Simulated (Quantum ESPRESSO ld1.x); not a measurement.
Values are calculated unless marked as measured or tabulated.
Q: The table gives one normalised radial function P(r) = r R(r) (large component) of Bk3+ in [Rn] 5f8 (r in bohr). Level of theory: Dirac Kohn-Sham, PW91, spin-unpolarised, spherical densities, point nucleus; open shells fill j = l - 1/2 first (ld1.x of Quantum ESPRESSO 7.5).

r,P
0.00117,0.0071
0.001624,0.0094
0.002255,0.0128
0.00313,0.0174
0.004345,0.0240
0.006032,0.0329
0.008373,0.0446
0.01162,0.0584
0.01614,0.0713
0.0224,0.0765
0.03109,0.0627
0.04282,0.0206
0.05944,-0.0478
0.08252,-0.1020
0.1146,-0.0745
0.159,0.0509
0.2208,0.1459
0.3064,0.0413
0.4254,-0.1722
0.5905,-0.1592
0.8198,0.1433
1.138,0.3392
1.58,0.1219
2.176,-0.3340
3.02,-0.6359
4.192,-0.5214
5.82,-0.1971
8.079,-0.0341
11.22,-0.0021
15.57,0.0000

Which n and l does it have? It may be an empty orbital.

A: n = 7, l = 1: the number of nodes gives n - l - 1 = 5, the rise at small r points to l (for j = l - 1/2 the large component starts as r^gamma with gamma = sqrt(l^2 - (Z/c)^2) = 0.71 and the r^(l+1) term takes over further out; the orbital of l - 1 with the same j starts with the same power, but with a larger coefficient, and does not steepen), and the extent must fit the shell. The curve is that of 7p1/2; the two j differ most near the nucleus, where j = l - 1/2 has the larger amplitude, and in heavy atoms j = l - 1/2 is also the more compact. 7p1/2 (empty): eigenvalue -18.656 eV, 5 radial nodes at r = 0.0477, 0.142, 0.326, 0.714, 1.73 bohr, <r> = 3.48 bohr, 90 % of the charge inside 4.87 bohr.

Time and hardware: the run behind this took 1.9 s of wall time on one thread (processor not recorded).
